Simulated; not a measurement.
Reactions of C₃H₇Al (`C=[CH][AlH][CH3]`).

Isolated molecules relaxed with PBE0-D4/def2-TZVP; ΔE leaves out vibrations. CCSD(T)/CBS adds triple-zeta CCSD(T) − MP2 to the extrapolated MP2 energy (def2 sets, frozen cores). This one scheme is used for every species. DFT in def2-TZVPP. For Br, Ge outer-core shells are correlated without core-valence functions, which leaves a few kJ/mol of doubt a bond. Scalar relativity is left out up to krypton. Each species was taken in one conformer, which may not be the lowest.

| reaction | CCSD/CBS(def2) (eV) | MP2/CBS(def2) (eV) | PBE0-D4 (eV) | CCSD(T)/CBS(def2) (eV) |
| --- | --- | --- | --- | --- |
| `C=[CH][AlH][CH3]` → `[CH3][Al]1[CH2][CH2]1` | 0.82 | 0.69 | 0.61 | 0.80 |
| `C=[CH][AlH][CH3]` + `C[SiH2][NH][GeH3]` → `[CH3][AlH][NH][SiH2]C` + `C=[CH][GeH3]` | -0.84 | -0.86 | -0.82 | -0.85 |
| `C=[CH][AlH][CH3]` + H–F → `C=[CH][AlH][F]` + CH₄ | -2.09 | -2.08 | -1.99 | -2.06 |
| `C=[CH][AlH][CH3]` → `C/C=[CH]/[AlH2]` | 0.29 | 0.29 | 0.25 | 0.29 |
| `C=[CH][AlH][CH3]` + H₂ → `[CH3][AlH2]` + ethylene | -0.14 | -0.02 | -0.10 | -0.09 |
| `C=[CH][AlH][CH3]` + `C[S][Zn][Cl]` → `C=[CH][Al]([CH3])[CH3]` + `[SH][Zn][Cl]` | -0.73 | -0.72 | -0.70 | -0.72 |
| `C=[CH][AlH][CH3]` + `O[SiH2]O` → `[CH3][AlH][O][SiH2]O` + ethylene | -1.68 | -1.66 | -1.57 | -1.65 |
| `C=[CH][AlH][CH3]` + `CS[SiH](C)S` → `[CH3][AlH][SiH](C)S` + `C=CSC` | 1.15 | 1.24 | 1.01 | 1.14 |
| `C=[CH][AlH][CH3]` + `C=[C]([GeH3])Br` → `C=[C](Br)[AlH][CH3]` + `C=[CH][GeH3]` | -0.08 | -0.07 | -0.08 | -0.08 |
| `C=[CH][AlH][CH3]` + `C[SiH2]O` → `C=[CH][AlH][OH]` + `C[SiH2]C` | -0.53 | -0.54 | -0.53 | -0.53 |

Largest T1 diagnostic: 0.014, for `[SH][Zn][Cl]`.

Wall times of runs on species here (2 to 15 atoms): PBE0-D4/def2-TZVPP single point (25 runs), 0.05 to 12 s each; PBE0-D4/def2-TZVP relaxation (25 runs), 0.15 s to 2.5 min each; CCSD(T)/def2-TZVPP single point (23 runs), 0.1 s to 13 min each; PBE0-D4/def2-TZVP vibrational analysis (22 runs), 0.15 s to 6.6 min each. They ran on 2 to 4 threads of various AMD EPYC, Arm Neoverse and Intel Xeon processors (where recorded). Some hosts were shared with other jobs. The program was a development build.
